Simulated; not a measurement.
`CCC(CC(C)C(=O)OC)C(=O)OC`, relaxed as a singlet with RKS PBE-D4/def2-SVP, starting from the GFN2-xTB geometry. Force threshold 0.03 eV/Å.

Start:

```csv
atom,x (Å),y (Å),z (Å)
C1,-1.0631,1.9144,-1.2127
C2,-1.7375,0.9885,-0.2069
C3,-1.1166,-0.4207,-0.1474
C4,0.3864,-0.4321,0.1429
C5,0.7763,0.2492,1.4646
C6,0.1509,-0.4258,2.6804
C7,2.2894,0.1774,1.5582
O8,2.9181,-0.6878,2.1050
O9,2.8546,1.2086,0.9155
C10,4.2754,1.2226,0.8745
C11,-1.3771,-1.1045,-1.4774
O12,-0.6123,-1.1698,-2.4024
O13,-2.6124,-1.6225,-1.5058
C14,-3.0033,-2.2496,-2.7196
H15,-1.0031,1.4409,-2.1894
H16,-0.0560,2.1730,-0.8963
H17,-1.6356,2.8345,-1.3089
H18,-1.6946,1.4359,0.7874
H19,-2.7926,0.8763,-0.4673
H20,-1.6529,-0.9940,0.6137
H21,0.7240,-1.4708,0.1743
H22,0.9034,0.0534,-0.6856
H23,0.5018,1.3056,1.4265
H24,0.5356,0.0211,3.5940
H25,0.4035,-1.4828,2.6875
H26,-0.9294,-0.3151,2.6727
H27,4.5538,2.0881,0.2789
H28,4.6849,1.3041,1.8835
H29,4.6486,0.3037,0.4185
H30,-4.0426,-2.5401,-2.5925
H31,-2.3797,-3.1250,-2.9102
H32,-2.8980,-1.5562,-3.5559
```

```json
{"step": "1", "energy (eV)": "-18816.7365", "largest force component (eV/Å)": "1.361", "SCF passes": "23"}
{"step": "2", "energy (eV)": "-18816.8984", "largest force component (eV/Å)": "0.311", "SCF passes": "22"}
{"step": "3", "energy (eV)": "-18816.9119", "largest force component (eV/Å)": "0.348", "SCF passes": "21"}
{"step": "4 (rejected)", "energy (eV)": "-18816.9083", "largest force component (eV/Å)": "0.336", "SCF passes": "21"}
{"step": "5", "energy (eV)": "-18816.9190", "largest force component (eV/Å)": "0.095", "SCF passes": "21"}
{"step": "6", "energy (eV)": "-18816.9225", "largest force component (eV/Å)": "0.048", "SCF passes": "20"}
{"step": "7", "energy (eV)": "-18816.9239", "largest force component (eV/Å)": "0.214", "SCF passes": "20"}
{"step": "8", "energy (eV)": "-18816.9251", "largest force component (eV/Å)": "0.082", "SCF passes": "23"}
{"step": "9", "energy (eV)": "-18816.9262", "largest force component (eV/Å)": "0.045", "SCF passes": "21"}
{"step": "10", "energy (eV)": "-18816.9267", "largest force component (eV/Å)": "0.041", "SCF passes": "21"}
{"step": "11", "energy (eV)": "-18816.9268", "largest force component (eV/Å)": "0.066", "SCF passes": "21"}
{"step": "12", "energy (eV)": "-18816.9272", "largest force component (eV/Å)": "0.059", "SCF passes": "22"}
{"step": "13", "energy (eV)": "-18816.9276", "largest force component (eV/Å)": "0.016", "SCF passes": "22"}
```

Force components are those of the run's own axes.

End:

```
atom   x (Å)   y (Å)   z (Å)
  C1  -0.962   1.925  -1.158
  C2  -1.707   0.987  -0.206
  C3  -1.131  -0.453  -0.131
  C4   0.362  -0.514   0.225
  C5   0.745   0.191   1.546
  C6   0.157  -0.478   2.788
  C7   2.263   0.262   1.638
  O8   2.966  -0.363   2.409
  O9   2.760   1.125   0.711
 C10   4.187   1.229   0.668
 C11  -1.366  -1.145  -1.466
 O12  -0.548  -1.274  -2.358
 O13  -2.650  -1.577  -1.569
 C14  -2.994  -2.177  -2.823
 H15  -0.915   1.513  -2.187
 H16   0.083   2.104  -0.831
 H17  -1.465   2.911  -1.211
 H18  -1.712   1.415   0.820
 H19  -2.774   0.909  -0.502
 H20  -1.733  -1.007   0.620
 H21   0.677  -1.578   0.284
 H22   0.940  -0.077  -0.612
 H23   0.399   1.246   1.485
 H24   0.450   0.061   3.710
 H25   0.529  -1.517   2.883
 H26  -0.949  -0.504   2.744
 H27   4.416   2.004  -0.086
 H28   4.593   1.518   1.658
 H29   4.646   0.263   0.376
 H30  -4.050  -2.490  -2.737
 H31  -2.347  -3.053  -3.033
 H32  -2.872  -1.454  -3.655
```

By distances, no bond broke or formed. The bond that changes most is C1–H16, from 1.09 to 1.11 Å (atoms count from 1).

No frequencies were taken in this run, so the end may be a saddle point.

Hardware: 6 threads of Intel Xeon on a shared host. Wall time 2.9 min.
